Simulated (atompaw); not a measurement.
**Plane-wave convergence, PAW (atompaw) potential for Pb**

```json
{
  "Element": "Pb",
  "Generator": "atompaw 4.2.0.5",
  "Type": "PAW",
  "Functional": "PBE",
  "Relativity": "scalar-relativistic",
  "Frozen core": "[Kr] 4d10 4f14",
  "Valence charge": "22",
  "Reference configuration": "5s2 5p6 5d10 6s2 6p2",
  "Partial waves": "5s (bound); 6s (bound); 5p (bound); 6p (bound); 5d (bound); 5d channel at 0.4 Ry",
  "Local potential": "troulliermartins scheme with l = 3 at 1 Ry, radius 1.65 bohr",
  "Core correction": "smooth core density matched at 1.75 bohr",
  "Augmentation charge": "besselshape compensation charge, radius 1.50 bohr; PAW radius 1.85 bohr; waves and projectors: bloechl"
}
```

The pseudo-atom Hamiltonian at the reference potential is diagonalised in spherical Bessel functions j_l(qr) that vanish at 20 bohr, with q² up to the cutoff. All-electron valence levels (Ry): 5s -10.5957, 6s -0.8849, 5p -6.3088, 6p -0.2571, 5d -1.5565.

How do the lowest levels (Ry) of each channel move with the cutoff, and are there ghosts?

| cutoff (Ry) | s #1 | s #2 | s #3 | p #1 | p #2 | d #1 | d #2 | f #1 | f #2 | Σ f·Δε (mRy) |
| --- | --- | --- | --- | --- | --- | --- | --- | --- | --- | --- |
| 8 | -6.9866 | -0.5811 | -0.0205 | -2.6881 | -0.0693 | -0.1395 | 0.0563 | 0.1025 | 0.2209 | 44095.9 |
| 15 | -9.5131 | -0.8144 | -0.0371 | -4.6388 | -0.1624 | -0.5829 | 0.0490 | 0.1025 | 0.2208 | 22251.5 |
| 25 | -10.4852 | -0.8762 | -0.0414 | -5.8979 | -0.2319 | -1.1433 | 0.0461 | 0.1025 | 0.2208 | 6886.1 |
| 40 | -10.5875 | -0.8840 | -0.0420 | -6.2787 | -0.2545 | -1.5006 | 0.0449 | 0.1025 | 0.2208 | 762.9 |
| 50 | -10.5887 | -0.8841 | -0.0420 | -6.3059 | -0.2567 | -1.5467 | 0.0447 | 0.1025 | 0.2208 | 132.3 |
| 70 | -10.5940 | -0.8846 | -0.0421 | -6.3076 | -0.2570 | -1.5563 | 0.0447 | 0.1025 | 0.2208 | 13.5 |
| 100 | -10.5956 | -0.8849 | -0.0421 | -6.3086 | -0.2571 | -1.5564 | 0.0447 | 0.1025 | 0.2208 | 1.7 |
| 140 | -10.5957 | -0.8850 | -0.0421 | -6.3088 | -0.2571 | -1.5565 | 0.0447 | 0.1025 | 0.2208 | 0.0 |
| 400 | -10.5957 | -0.8850 | -0.0421 | -6.3088 | -0.2571 | -1.5565 | 0.0447 | 0.1025 | 0.2208 | 0.0 |

Result: no extra level below or beside the all-electron valence levels (s, p, d, f tested); 10 mRy is reached at 80 Ry and 1 mRy at 110 Ry.

The atompaw run behind this took 31 s (wall time) on one thread (processor not recorded).
